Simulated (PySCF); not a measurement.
Someone meant to run M062X/def2-SVP, TDA in PySCF on BeCl2, charge -1, doublet, geometry from GFN2-xTB (such geometries of metal compounds can be far from the true shape) (a state made from the parent by changing its charge; the spin is typed, not shown lowest).

The PySCF input:
```python
from pyscf import gto, scf, dft, tdscf

mol = gto.M(
    atom='''
Be    0.628529   -0.526289    0.534180
Cl    1.134017    0.352389   -1.197977
Cl   -1.281906   -0.228557    1.072288
''',
    basis='def2-svp',
    charge=-1,
    spin=1,
    verbose=4,
)

mf = dft.UKS(mol)
mf.xc = 'm062x'
mf.kernel()
td = mf.TDA()
td.nstates = 5
td.max_cycle = 1
td.kernel()
td.analyze()
```

What the program printed (banner, timings and long lists left out):

```
eigh lindep = 1e-12
eigh level_shift = 0
eigh max_cycle = 1

TD-SCF states [0, 1, 2, 3, 4] not converged.
Excitation energies (eV)
[2.47213881 4.85956483 4.8888201  5.12739028 5.30227445]

** Excitation energies and oscillator strengths **
Excited State   1:      2.47214 eV    501.53 nm  f=0.1147
      20a ->   21a      1.00000
Excited State   2:      4.85956 eV    255.13 nm  f=0.3084
      20a ->   23a      0.94942
      19b ->   20b      0.31147
Excited State   3:      4.88882 eV    253.61 nm  f=0.0193
      20a ->   22a     -0.99920
Excited State   4:      5.12739 eV    241.81 nm  f=0.0000
      18b ->   20b     -1.00000
Excited State   5:      5.30227 eV    233.83 nm  f=0.0518
      20a ->   23a      0.31173
      19b ->   20b     -0.95017

** Transition electric dipole moments (AU) **
state          X           Y           Z        Dip. S.      Osc.
  1         0.3700      1.1356      0.6834      1.8934      0.1147
  2         1.1645      0.2694     -1.0776      2.5900      0.3084
  3         0.2110     -0.2234      0.2575      0.1608      0.0193
  4         0.0012      0.0001     -0.0008      0.0000      0.0000
  5         0.4530      0.1092     -0.4264      0.3989      0.0518

** Transition velocity dipole moments (imaginary part, AU) **
state          X           Y           Z        Dip. S.      Osc.
  1         0.0305      0.0935      0.0562      0.0128      0.0942
  2         0.1679      0.0383     -0.1544      0.0535      0.1997
  3         0.0438     -0.0434      0.0485      0.0062      0.0228
  4         0.0002      0.0000     -0.0001      0.0000      0.0000
  5         0.0644      0.0156     -0.0607      0.0081      0.0276

** Transition magnetic dipole moments (imaginary part, AU) **
state          X           Y           Z
  1         0.6415      0.1539     -0.6031
  2        -0.2703     -0.8301     -0.4996
  3         0.0103      0.0312      0.0187
  4        -0.1934      0.1608     -0.1647
  5        -0.1617     -0.4975     -0.2992
```

Problem. Find the mistake and give the fix.

Solution. td.max_cycle is too small. The run doesn't converge: `TD-SCF states [0, 1, 2, 3, 4] not converged.`. Mend: leave the default.
```diff
 td.nstates = 5
-td.max_cycle = 1
 td.kernel()
```
In the mended run all five states converge, at 2.340, 4.763, 4.812, 5.000 and 5.060 eV. The ground-state SCF energy, -934.95944 Eh, is the same in both runs.
